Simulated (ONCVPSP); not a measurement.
Cutoff test, Al (Z = 13), ONCV

ONCVPSP 4.0.1 input, shortened (lines: element, Z, core and valence counts, functional; n l f; lmax; l rc ep ncon nbas qcut; lloc lpopt rc5 dvloc0; l nproj debl; icmod fcfact rcfact), PBEsol, scalar-relativistic:

```
  Al 13.00    1    4  -116133      upf
    1    0    2.00
    2    0    2.00
    2    1    6.00
    3    0    2.00
    3    1    1.00
    2
    0    0.40    0.00    5   10   35.80
    1    1.00    0.00    3    6   13.40
    2    1.10    0.44    4    7    9.50
    4    4    0.30    2.00
    0    2    2.20
    1    2    2.40
    2    3    0.90
    3    3.00    1.35
```

For each optimised wave give the share of its norm inside rc, the residual kinetic energy above qcut (Ha) and the cutoffs (Ha) for errors of 10, 1, 0.1 and 0.01 mHa per electron.

```csv
wave,norm inside rc,residual KE,10 mHa,1 mHa,0.1 mHa,0.01 mHa
2s,0.195,2.2e-06,370.7,464.0,539.4,596.5
3s,0.013,9.2e-08,79.3,323.9,431.2,509.9
2p,0.893,1.1e-05,59.5,71.1,79.8,90.8
3p,0.019,1.3e-06,41.9,59.0,72.1,81.7
d projector 1,0.030,1.8e-05,10.7,23.6,36.1,50.4
d projector 2,0.066,5.5e-05,17.2,30.7,42.2,67.4
d projector 3,0.073,1.1e-04,20.4,33.9,45.5,79.1
```

The occupied waves need 464 Ha and 539 Ha for 1 and 0.1 mHa. Note: ghosts flagged at negative energy: s at -1391.3 eV, d at -399.8 eV; no localised positive-energy state flagged. A true bound ghost makes a file unfit for plane-wave use. 1 of 4 tests not solved or not reliable.

The ONCVPSP run behind this took 5.3 s (wall time) on one thread (processor not recorded).
